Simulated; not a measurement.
Series: mixed sandwiches, spin qubits among them. All species are isolated molecules in the gas phase. Each species was relaxed from one start; no search for lower structures was made at this level. Multiplicities of some members were assumed. In the def2 sets, heavy atoms carry core potentials.

These are r2SCAN-D4/def2-TZVP // r2SCAN-D4/def2-SVP in values and carry that method's errors. All candidates: neutral, multiplicity 1.

The HOMO–LUMO gap comes out as 2.09 eV, the LUMO is -1.22 eV and the HOMO is -3.31 eV.

Problem. Which member has these values?
A) CpCo(C4H4)
B) CpCr(C7H7)
C) CpY(cot)
D) CpTi(C7H7) (troticene)

Solution. B, CpCr(C7H7). The others give CpTi(C7H7) (troticene): 1.93 eV, -2.56 eV, -4.49 eV; CpY(cot): 3.90 eV, -1.13 eV, -5.02 eV; CpCo(C4H4): 3.50 eV, -1.27 eV, -4.77 eV
